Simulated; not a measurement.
Two structures of C2H9AlOS, closed shell, reached by relaxing down either side of one saddle point (PBE0-D4/def2-TZVP). Energies are electronic, without zero-point energy. Program: an electronic-structure code. Basis: def2-TZVPP and def2-QZVPP. Cores are frozen in the correlated methods. Extrapolation: Hartree–Fock as exp(−7.88 √X), correlation as X^−2.97. First:

Al1  (-0.366, 0.268, -0.168)
C2  (1.072, 1.397, 0.538)
C3  (-0.202, -0.671, -1.883)
O4  (-1.937, 0.645, 0.440)
H5  (1.176, -1.670, 1.804)
S6  (-0.129, -1.751, 1.494)
H7  (0.906, 1.675, 1.583)
H8  (2.055, 0.918, 0.470)
H9  (1.141, 2.332, -0.029)
H10  (0.778, -1.148, -1.996)
H11  (-0.307, 0.025, -2.723)
H12  (-0.961, -1.448, -2.016)
H13  (-2.729, 0.382, -0.025)
H14  (-0.495, -0.956, 2.512)
(Å)

Second:

| atom | x (Å) | y (Å) | z (Å) |
| --- | --- | --- | --- |
| Al1 | -0.9198 | -0.7443 | 0.0065 |
| C2 | 1.4549 | 1.3219 | 0.7624 |
| C3 | -0.1533 | -0.8191 | -1.7756 |
| O4 | -2.0948 | 0.3766 | 0.5085 |
| H5 | 1.5915 | 0.3084 | 1.1441 |
| S6 | -0.4212 | -2.2599 | 1.5000 |
| H7 | 2.0978 | 1.9963 | 1.3276 |
| H8 | 1.7257 | 1.3623 | -0.2923 |
| H9 | 0.4181 | 1.6374 | 0.8957 |
| H10 | 0.8437 | -1.2673 | -1.7593 |
| H11 | -0.0718 | 0.1720 | -2.2294 |
| H12 | -0.7730 | -1.4321 | -2.4378 |
| H13 | -2.4392 | 1.0681 | -0.0537 |
| H14 | -1.2586 | -1.7203 | 2.4031 |

(1) Which bonds change from the first to the second?

(2) Give the saddle point's structure and its height above each. (An estimate is asked for; the value comes from the calculation.)

T1 diagnostic: at most 0.011.

## Answers

(1) C₂H₇AlO ([CH3][Al]([CH3])[OH]) + H₂S → CH₅AlOS ([CH3][Al]([OH])[SH]) + CH₄; bonds formed: C2–H5; dative contacts that become bonds: Al1–S6; bonds broken: Al1–C2, H5–S6.

(2) The calculation gives: 18.33 kcal/mol above the first and 40.36 kcal/mol above the second (CCSD(T) at an estimated basis limit (MP2 extrapolated from triple and quadruple zeta, plus CCSD(T) − MP2 in triple zeta)).
Al1  (-0.454, -0.028, -0.073)
C2  (1.135, 1.068, 0.675)
C3  (-0.145, -0.697, -1.874)
O4  (-1.876, 0.744, 0.478)
H5  (0.781, -0.343, 1.272)
S6  (0.131, -1.754, 1.541)
H7  (1.286, 1.384, 1.711)
H8  (2.104, 0.851, 0.223)
H9  (0.726, 1.958, 0.171)
H10  (0.800, -1.242, -1.945)
H11  (-0.108, 0.119, -2.602)
H12  (-0.939, -1.380, -2.189)
H13  (-2.750, 0.523, 0.164)
H14  (-0.691, -1.204, 2.450)
(Å)

Exchanges of this kind with a chalcogen hydride build sulfide and selenide films.

Labels in which every atom is bracketed show which atoms are joined, not bond orders.

For scale, one of the runs: CCSD(T)/def2-TZVPP, 303 basis functions, launched by `dft run in.yaml --threads 8 --pin off --events-out ev --progress --plain --max-ram 19148MiB`. Time: 2.6 min of wall clock on 8 CPU threads of an Arm Neoverse V2; the host was shared. Peak host memory: 10 GiB.
